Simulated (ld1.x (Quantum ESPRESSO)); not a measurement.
**Pseudopotential generation for strontium (Sr): RRKJ, Wu–Cohen, fully relativistic.**

The input file (ld1.x (Quantum ESPRESSO) 7.5):

```
&input
   title='Sr', zed=38., rel=2, dft='WC', iswitch=3,
   config='[Kr] 4d0 5s1 5p0', rel_dist='average',
   nld=5, rlderiv=3.75, eminld=-3.0, emaxld=5.0, deld=0.02
 /
 &inputp
   pseudotype=2, tm=.false., lloc=0,
   nlcc=.true., rcore=1.75,
   file_pseudopw='Sr.UPF', file_wfcaegen='ae.wfc', file_wfcncgen='nc.wfc', file_beta='beta', file_chi='chi'
 /
3
5P  2  1   0.00   0.00  3.10  3.10  0.0
4D  3  2   0.00   0.00  2.65  2.65  0.0
5S  1  0   1.00   0.00  3.45  3.45  0.0
 &test
   configts(1)='4d0 5s1 5p0'
 /
```

Command:

```bash
ld1.x < Sr.in > Sr.out
```

Output (shortened: banner, matrices, multipoles, cross overlaps and the repeated all-electron block are left out):

```
[... start of the log left out ...]
     s(5P/5P) =  1.000000  <r> =   4.9089  <r2> =   27.2027  r(max) =   4.2627

     ------------------------ End of All-electron run ------------------------

     --------------------- Generating NC pseudopotential ---------------------

      Generating local pot.: lloc=0, matching radius rcloc =   3.4500

      Computing core charge for nlcc:

       r > 1.75 : true rho core
       r < 1.75 : rho core = a sin(br)/r    a=   4.37  b=   1.44

      Integrated core pseudo-charge :   7.87

     Fully relativistic calculation: |psi|^2

     Wfc 5P LC norm =  0.99998268 SC norm =  0.00001710 missing  0.00000022

     Wfc 5P LC norm =  0.99998310 SC norm =  0.00001410 missing  0.00000280

     Wfc 4D LC norm =  0.99995075 SC norm =  0.00004923 missing  0.00000003

     Wfc 4D LC norm =  0.99995155 SC norm =  0.00004629 missing  0.00000216
     Message from routine compute phi:
     negative determinant

      ld=   0.494664 f2ae  0.215241 faenor  0.124658
           1        1222        1221   100.72699530105017

 %%%%%%%%%%%%%%%%%%%%%%%%%%%%%%%%%%%%%%%%%%%%%%%%%%%%%%%%%%%%%%%%%%%%%%%%%%%%%%
     Error in routine compute_chi (1):
     n is too large
 %%%%%%%%%%%%%%%%%%%%%%%%%%%%%%%%%%%%%%%%%%%%%%%%%%%%%%%%%%%%%%%%%%%%%%%%%%%%%%

     stopping ...
```

The run stopped because the Bessel-function wave could not be built (negative determinant in compute_phi), and the routine for χ then failed on it.

The run took about 0.17 s on one core of a shared server CPU.
